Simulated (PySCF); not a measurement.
**A run with a changed setting**

The sound run of [Pb(CCH)2]2+ (singlet) uses PySCF 2.14.0, RKS B3LYP, Pb def2-SVP with ECP60, C def2-SVP, H def2-SVP; non-relativistic Hamiltonian with scalar-relativistic core potentials where named; density fitting; no spin-orbit coupling, grid (50, 194), threshold 1e-8 and 55 cycles at the relaxed geometry. This run, with dm0 from free metal ions and neutral atoms, differs:

```python
mol = gto.M(atom='''
Pb    -0.00000     0.00000     0.93111
C      1.99143    -0.00000     0.93186
C      3.21560    -0.00000     0.93628
H      4.30809    -0.00000     0.94069
C     -1.99143     0.00000     0.93186
C     -3.21560     0.00000     0.93628
H     -4.30809     0.00000     0.94069''',
    basis={'Pb': 'def2-SVP', 'C': 'def2-SVP', 'H': 'def2-SVP'},
    ecp={'Pb': 'def2-SVP'},
    charge=2, spin=3)
mf = dft.UKS(mol, xc='B3LYP')
mf.grids.atom_grid = (50, 194)
mf = mf.density_fit()  # fitting sets: Pb def2-universal-JKFIT, C def2-universal-JKFIT, H def2-universal-JKFIT
mf.conv_tol = 1e-08; mf.max_cycle = 78
mf.kernel(dm0)
```

Question: What was changed, and how did it end?

Answer: The spin was changed. The program refused it. The cycle limit differs too. These settings are unsound on purpose: the numbers aren't the compound's.
```
RuntimeError: Electron number 46 and spin 3 are not consistent
Note mol.spin = 2S = Nalpha - Nbeta, not 2S+1
```

Run from Python with OMP_NUM_THREADS=2; the lines above give its settings.

One of the runs behind this, made with PySCF (7 atoms in its input), took 58 s (wall time) on 2 threads of Arm Neoverse N1. The host was shared with other jobs.
